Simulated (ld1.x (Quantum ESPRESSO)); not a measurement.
# uranium (U): ultrasoft pseudisation with PBE, scalar-relativistic reference atom.

- Element: uranium (U)
- Generator: ld1.x (Quantum ESPRESSO) 7.5
- Type: ultrasoft
- Functional: PBE
- Relativity: scalar-relativistic
- Frozen core: [Xe] 4f14 5d10
- Valence charge: 14
- Reference configuration: 5f3 6s2 6p6 6d1 7s1 7p0 (charge +1)
- Partial waves: 6s (bound): rcut 1.85, rcutus 2.15 bohr; 7s (bound): rcut 1.85, rcutus 2.15 bohr; 6p (bound): rcut 2.60, rcutus 3.60 bohr; 7p (bound, empty): rcut 2.60, rcutus 3.60 bohr; 6d (bound): rcut 2.05, rcutus 2.70 bohr; 6d channel at 0.1 Ry: rcut 2.05, rcutus 2.70 bohr; 5f (bound): rcut 1.05, rcutus 1.25 bohr; 5f channel at -0.35 Ry: rcut 1.05, rcutus 1.25 bohr
- Local potential: all-electron potential smoothed inside 2.65 bohr (lloc = -1)
- Core correction: none
- Augmentation charge: PSQ, radius 0.80 bohr

(1) Is a potential produced?

Results:

(1) No. ld1.x (Quantum ESPRESSO) 7.5 stopped with "chargeps: negative rho": the spherical valence density built from the smooth waves and the augmentation charge turned negative at some radius.

Time and hardware: the calculation behind this lasted 0.24 s of wall time on one thread (processor not recorded).
